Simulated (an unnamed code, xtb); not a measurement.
One start relaxed at several levels (xtb for GFN2-xTB, else the unnamed code in def2-TZVP; the unnamed code runs restricted): CH8OSi2 (intended: SMILES OC[SiH2][SiH3]), force-field geometry of the drawing.

```xyz
12

O     -0.0747    -1.6112     2.0318
C     -0.2640    -0.4018     1.3525
Si     0.3987    -0.5329    -0.3928
Si     0.1131     1.4188    -1.4385
H     -0.7744    -2.2334     1.7017
H     -1.3422    -0.1277     1.3264
H      0.2904     0.4004     1.8816
H     -0.3284    -1.5868    -1.1156
H      1.8312    -0.8616    -0.3505
H      0.8381     2.4710    -0.7110
H      0.6323     1.3198    -2.8106
H     -1.3199     1.7457    -1.4752
```
Charge 0, spin multiplicity 1.

Bonds are judged by distance (1.2 times the sum of covalent radii, 1.32 for bridging hydrogen, 1.5 where pieces are held stiffly; atoms across a flat four-ring of two O, N, S or halogen bridges, and doubly bridged s-block atoms, are not joined).

```
level                                                        first stationary point  lowering from it (kcal/mol)  final structure  point group  C–O bonds (Å)  C–Si bonds (Å)  Si–Si bonds (Å)  lowest mode (cm⁻¹)  rough cost (core-s, shared machine)
------------  ---------------------------------------------------------------------  ---------------------------  ---------------  -----------  -------------  --------------  ---------------  ------------------  -----------------------------------
GFN2-xTB      very flat minimum (lowest mode 17 cm⁻¹; its symmetry is not resolved)                          0.0       same bonds           C1          1.420           1.916            2.308                  17                                    -
PBE                                                                         minimum                          0.0       same bonds           C1          1.437           1.913            2.354                  76                                  300
B3LYP (VWN5)                                                                minimum                          0.0       same bonds           C1            [?]             [?]              [?]                  79                                  500
```

Task: Estimate the withheld B3LYP (VWN5) entries.

Result: 
- B3LYP (VWN5), C–O bonds (Å): 1.434
- B3LYP (VWN5), C–Si bonds (Å): 1.907
- B3LYP (VWN5), Si–Si bonds (Å): 2.356

GFN2-xTB: Another start of this set ends 1.26 kcal/mol lower at this level (same bonds; that end against this one: another conformation, O–C–Si–Si torsions 42° against 175°; C1).
B3LYP (VWN5): Another start of this set ends 0.45 kcal/mol lower at this level (same bonds; that end against this one: another conformation, O–C–Si–Si torsions 53° against 177°; C1).
